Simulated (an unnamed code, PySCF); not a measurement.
Energy difference 4 R1 → 3 P1, each structure at its B3LYP-D3(BJ)/def2-SVP stationary point, reached from a drawn start (curvature not checked).
R1: C6H6 (SMILES c1ccccc1), charge 0, multiplicity 1.
P1, C8H8 (SMILES C12C3C4C1C1C2C3C41) (charge 0, multiplicity 1):
```csv
atom,x (Å),y (Å),z (Å)
C,-0.7594,0.9228,-0.6446
C,-1.1627,0.1821,0.6772
C,0.2718,0.4357,1.2570
C,0.6751,1.1764,-0.0647
C,1.1628,-0.1821,-0.6772
C,-0.2718,-0.4357,-1.2570
C,-0.6751,-1.1764,0.0648
C,0.7594,-0.9228,0.6446
H,-1.3734,1.6688,-1.1656
H,-2.1027,0.3293,1.2247
H,0.4915,0.7879,2.2732
H,1.2209,2.1274,-0.1171
H,2.1028,-0.3293,-1.2247
H,-0.4915,-0.7879,-2.2732
H,-1.2209,-2.1274,0.1171
H,1.3734,-1.6688,1.1656
```

P less R. No zero-point or thermal terms.

Cores are frozen in the correlated methods.

Programs: the unnamed code with Gaussian orbitals; PySCF for the D3/D4 terms. Each number belongs to the level named beside it.

| level | reaction energy (kJ/mol) |
|---|---|
| HF/cc-pVQZ | 1740.1 |
| PBE-D4/def2-TZVPP | 1470.2 |
| BLYP/def2-TZVPP | 1799.6 |
| PBE0/def2-TZVPP | 1435.6 |
| PBE0-D4/def2-TZVPP | 1419.2 |
| MP2/cc-pVDZ | 1507.2 |
| SCS-MP2/cc-pVTZ | 1501.9 |
| CCSD/cc-pVDZ | 1459.0 |
| CCSD(T)/cc-pVDZ | (withheld) |

Q: Fill in the missing entries.

A: 
- CCSD(T)/cc-pVDZ, reaction energy (kJ/mol): 1479.0
